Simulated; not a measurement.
Final energies of [Al(OSiH3)2]+ ([SiH3][O][Al+][O][SiH3]) in kcal/mol relative to the state "singlet", each level at its own relaxed geometry (unnamed code in def2-TZVP; open shells unrestricted; singlets unrestricted at PBE, unrestricted at r2SCAN, unrestricted at B3LYP (VWN5), unrestricted at PBE0). These are local relaxations, not a global search.

The multiplicity alone is fixed; the levels may sit in different spatial states of the open shells.

The structure taken as zero, at PBE0/def2-TZVP:

```xyz
11

Al    -0.0001    -0.0018     0.0004
O     -1.3416     0.1583     0.8692
Si    -2.7604     0.3335     1.7806
H     -2.6679    -0.6585     2.8697
H     -3.8753     0.0601     0.8526
H     -2.7567     1.7248     2.2738
O      1.3421    -0.1638    -0.8671
Si     2.7602    -0.3328    -1.7807
H      2.4239    -1.2516    -2.8861
H      3.7711    -0.8916    -0.8616
H      3.1046     1.0234    -2.2508
```
Charge +1, spin multiplicity 1.

Some of these ends are very flat (a mode under 20 cm⁻¹), so their symmetry is not resolved and earns no star.

```tsv
state	ends at PBE0 as	PBE	r2SCAN	B3LYP (VWN5)	PBE0
triplet	bonds of the start, bent, 103° (C2v)	53.6	57.5	66.0	67.5
singlet	bonds of the start, linear (D3)	0.0	0.0	0.0	0.0
```
